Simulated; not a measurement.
Results of a calculation; reference values are marked as such.
Species: Po+. Configuration: [Hg] 6p3. Level of theory: scalar-relativistic Kohn-Sham, exchange-only LDA, spin-unpolarised, spherical densities, finite nucleus; Fermi nuclear charge, rms radius 5.5628 fm (a radial shooting solver on a logarithmic mesh with Libxc functionals).

Normalised radial functions P(r) = r R(r), r in bohr:

r              6s
0.00202    0.0624
0.002352   0.0679
0.002738   0.0735
0.003187   0.0789
0.003711   0.0839
0.00432    0.0882
0.005029   0.0914
0.005854   0.0930
0.006815   0.0926
0.007934   0.0894
0.009237   0.0828
0.01075    0.0721
0.01252    0.0568
0.01457    0.0364
0.01697    0.0110
0.01975   -0.0187
0.02299   -0.0513
0.02677   -0.0842
0.03116   -0.1137
0.03628   -0.1349
0.04223   -0.1424
0.04916   -0.1309
0.05724   -0.0970
0.06663   -0.0407
0.07757    0.0322
0.0903     0.1095
0.1051     0.1730
0.1224     0.2016
0.1425     0.1782
0.1659     0.0973
0.1931    -0.0279
0.2248    -0.1634
0.2617    -0.2622
0.3047    -0.2798
0.3547    -0.1943
0.4129    -0.0205
0.4807     0.1897
0.5596     0.3629
0.6514     0.4306
0.7584     0.3555
0.8829     0.1466
1.028     -0.1443
1.197     -0.4429
1.393     -0.6794
1.622     -0.8091
1.888     -0.8208
2.198     -0.7336
2.559     -0.5850
2.979     -0.4172
3.467     -0.2649
4.037     -0.1483
4.699     -0.0722
5.471     -0.0300
6.369     -0.0105
7.414     -0.0030
8.632     -0.0007

6s: eigenvalue -23.959 eV, 5 radial nodes at r = 0.0180, 0.0727, 0.187, 0.419, 0.956 bohr, <r> = 2.02 bohr, 90 % of the charge inside 2.93 bohr.

Timing: the run behind this took 0.19 s (wall time) on one thread (processor not recorded).
